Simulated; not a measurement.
The curium ion Cm3+, 93 electrons, occupied as [Rn] 5f7. Calculated with a radial shooting solver on a logarithmic mesh with Libxc functionals: Dirac Kohn-Sham, exchange-only LDA, spin-unpolarised, spherical densities, finite nucleus; open shells fill j = l - 1/2 first; Fermi nuclear charge, rms radius 5.8153 fm.

Normalised radial functions P(r) = r R(r) (large component), r in bohr:

```
   r/bohr * 6p1/2, o 6p3/2 (the largest magnitude, 0.966, reaches the edge; | marks zero, & curves that meet)
0.0005211                             &
0.0006018                             &
0.0007006                             &
0.0008092                             &
 0.000942                             &
 0.001088                             &
 0.001256                             &
 0.001463                             o*
 0.001689                             o*
 0.001951                             o*
 0.002271                             o*
 0.002623                             o*
 0.003053                             o*
 0.003526                             o*
 0.004072                             o*
 0.004741                             |o*
 0.005475                             |o*
 0.006323                             |o*
 0.007361                             |o *
 0.008502                             | o*
 0.009897                             | o*
  0.01143                             | o *
   0.0132                             |  o*
  0.01537                             |  o *
  0.01775                             |   o*
  0.02066                             |   o*
  0.02386                             |    &
  0.02756                             |    &
  0.03208                             |   *o
  0.03705                             |  *o
  0.04279                             | *o
  0.04981                             * o
  0.05753                           * o
  0.06697                        *  o |
  0.07734                       * o   |
  0.08932                      *o     |
    0.104                      *o     |
   0.1201                       o*    |
   0.1387                         o  *|
   0.1615                            o|  *
   0.1865                             |  o   *
   0.2171                             |      o  *
   0.2507                             |        &
   0.2895                             |     * o
   0.3371                             *   o
   0.3893                      *     o|
   0.4532                *    o       |
   0.5233              *  o           |
   0.6044                o*           |
   0.7036                    o    *   |
   0.8126                           o |     *
   0.9385                             |      o        *
    1.093                             |               o      *
    1.262                             |                     o    *
    1.469                             |                        o *
    1.696                             |                      * o
    1.959                             |                 *  o
    2.281                             |           *   o
    2.634                             |       *   o
    3.042                             |   *  o
    3.541                             | * o
     4.09                             |*o
    4.761                             *o
    5.499                             &
```

6p1/2: eigenvalue -57.413 eV, 4 radial nodes at r = 0.0486, 0.144, 0.334, 0.748 bohr, <r> = 1.49 bohr, 90 % of the charge inside 2.14 bohr. 6p3/2: eigenvalue -45.264 eV, 4 radial nodes at r = 0.0591, 0.165, 0.377, 0.845 bohr, <r> = 1.73 bohr, 90 % of the charge inside 2.48 bohr.

The run behind this took 0.2 s on one thread (processor not recorded).
